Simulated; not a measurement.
Input (CCSD(T)/STO-3G):

Input:
```yaml
crystal:
  periodic: [false, false, false]
  atoms:
    - {symbol: Al, position_ang: [-0.00000000, -0.00000000, -2.06753599]}
    - {symbol: I, position_ang: [0.00000000, 0.00000000, 0.50713147]}
basis:
  gaussian:
    orbitals: STO-3G
magnetization: {spin_polarized: false}
correlation: {method: ccsd_t, electrons: outside_noble_gas}
```

Output:

```
Functional definition: HF
integrals: 0.01 GiB planned
372 factors; integrals over basis functions are off by at most 1.9e-5 eV
mean field: 0.12 GiB planned
mean field evaluation 1: about -192920.9962 eV, gradient 1.0e1 eV
mean field evaluation 2: about -192920.9996 eV, gradient 1.0e1 eV
mean field evaluation 4: about -192921.8468 eV, gradient 2.9e-1 eV
mean field evaluation 8: about -192921.8492 eV, gradient 2.3e-6 eV
mean field evaluation 16: about -192921.8492 eV, gradient 2.9e-7 eV
mean field -192921.84924193 eV, -7089.7471925149 hartree, gradient 2.9e-7 eV, S^2 0.000000; 0 other end points of the search recorded, 0 dependent functions left out
28 core orbitals not correlated
reference -192921.84924193 eV, -7089.7471925149 hartree; 5, 5 occupied and 3, 3 virtual orbitals, 372 factors
second order -0.64705068 eV of doubles, -0.00000000 eV of singles
coupled cluster: 0.04 GiB planned
cycle   1  -0.86177863 eV  change   -2.1e-1 eV  update   5.8e-2
cycle   2  -1.00987787 eV  change   -1.5e-1 eV  update   2.5e-2
cycle   3  -1.02586196 eV  change   -1.6e-2 eV  update   5.0e-3
cycle   4  -1.02544543 eV  change    4.2e-4 eV  update   1.2e-3
cycle   5  -1.02579745 eV  change   -3.5e-4 eV  update   2.2e-4
cycle   6  -1.02581990 eV  change   -2.2e-5 eV  update   5.9e-5
cycle   7  -1.02577725 eV  change    4.3e-5 eV  update   1.0e-5
cycle   8  -1.02578826 eV  change   -1.1e-5 eV  update   2.2e-6
perturbative correction -0.01329907 eV, -0.0004887317 hartree
Total energy: -192922.88832926 eV, -7089.7853782698 hartree
```
